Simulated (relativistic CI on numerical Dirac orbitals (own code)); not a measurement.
Calculated at this level of theory: Dirac-Coulomb-Breit CI, orbitals from a KLI potential per configuration, model QED, valence Slater integrals scaled by 0.85, P86 correlation energy added to each configuration (own radial code, finite nucleus).

CI space (outside the closed core [Xe] 4f14 5d10 6s2): 5f13.6p6, 5f12.6p6.7s, 5f12.6p6.6d, 5f12.6p6.7p, 5f12.6p6.8s, 5f12.6p6.6f, 5f13.6p5.6d, 5f12.6p6.7d, 5f12.6p6.8p, 5f11.6p6.7s.7p, 5f12.6p6.9s, 5f12.6p6.8d, 5f11.6p6.6d.7p, 5f12.6p6.9p, 5f12.6p6.7f, 5f12.6p6.5g, 5f13.6p5.6f, 5f14.6p5, 5f13.6p5.7s, 5f11.6p6.6f.7s. Double excitations out of closed p, d and f shells are left out; levels of such configurations are missing from the list, as are those of other unlisted configurations, and high levels can miss mixing partners.

For a near-neutral ion this model can misplace configurations by up to about 10,000 cm⁻¹ (more where the count of f electrons changes) and terms by 10 to 25 % of their spread. Rates follow the energies as ν³ (E1, M1) or ν⁵ (E2), so they and the lifetimes can be off by large factors. The fine structure of a lone outer electron comes out too small, for d and f at times inverted, and misplaced configurations move strength between like terms.

Outline of the computed level scheme of Md III. Lowest level of each configuration: 5f13.6p6 2F°_7/2 at 0.0000 eV; 5f12.6p6.7s 4H_13/2 at 2.8340 eV; 5f12.6p6.6d 4F_9/2 at 3.7570 eV.

Some strong electric-dipole decays among the lowest 45 levels: 5f12.6p6.6d 2G_7/2 → 5f13.6p6 2F°_7/2 (1.2e+07 s⁻¹); 5f12.6p6.6d 2G_9/2 → 5f13.6p6 2F°_7/2 (1.1e+07 s⁻¹); 5f12.6p6.6d 4D_5/2 → 5f13.6p6 2F°_7/2 (4.8e+06 s⁻¹).

Rates of lines that live on the mixing of spin multiplicities can be off by large factors.

LS names give the leading component of a level, which can be under half, so a name can repeat, a term be missing and a line seem to break the LS rules.

Time and hardware: the calculation behind this needed 6.3 s on one thread of Intel Xeon 6975P-C (Granite Rapids). The host was shared with other jobs.
